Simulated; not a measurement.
Relaxation of CH$_{8}$AlNO (12 atoms, charge 0, multiplicity 1), to a largest force component of 0.03 eV/Å in at most 50 steps.

Method: RKS B3LYP-D4/STO-3G.

```xyz
12
Properties=species:S:1:pos:R:3
Al -1.618 -0.092 -0.645
O -0.639 -0.505 0.810
C 0.294 -1.597 0.553
H -1.372 -0.824 -1.929
H -2.689 0.918 -0.385
H 0.763 1.260 0.588
N 0.860 1.898 -0.235
H 0.925 -1.467 -0.358
H 0.990 -1.680 1.416
H -0.204 -2.590 0.455
H 0.802 2.858 0.205
H 1.887 1.821 -0.473
```

Question: Where does it end, and by what steps?

Answer: It converged. Limits of this set-up: minimal basis. After 10 steps the energy has fallen by 1.845 eV; H12 moved furthest, 0.78 Å. Joined: Al1–N7.

```tsv
step	energy less start (eV)	largest force component (eV/Å)	accepted
0	0.0000	1.733	yes
1	-0.3150	0.800	yes
2	-0.7774	0.886	yes
3	-1.3166	0.748	yes
4	-1.4892	2.299	yes
5	-1.6806	0.730	yes
6	-1.7875	0.627	yes
7	-1.8306	0.584	yes
8	-1.8404	0.248	yes
9	-1.8445	0.052	yes
10	-1.8451	0.020	yes
```

```xyz
12
Properties=species:S:1:pos:R:3
Al -1.067 0.463 -0.634
O -0.276 -0.305 0.840
C 0.382 -1.588 0.637
H -0.858 -0.332 -1.887
H -2.357 1.133 -0.277
H 0.483 0.692 0.582
N 0.434 1.592 -0.264
H 1.049 -1.610 -0.256
H 1.002 -1.839 1.524
H -0.364 -2.401 0.511
H 0.312 2.553 0.132
H 1.260 1.641 -0.906
```

The run took 28 s on 1 thread of Arm Neoverse V1 (shared host), peak memory 0.14 GiB.
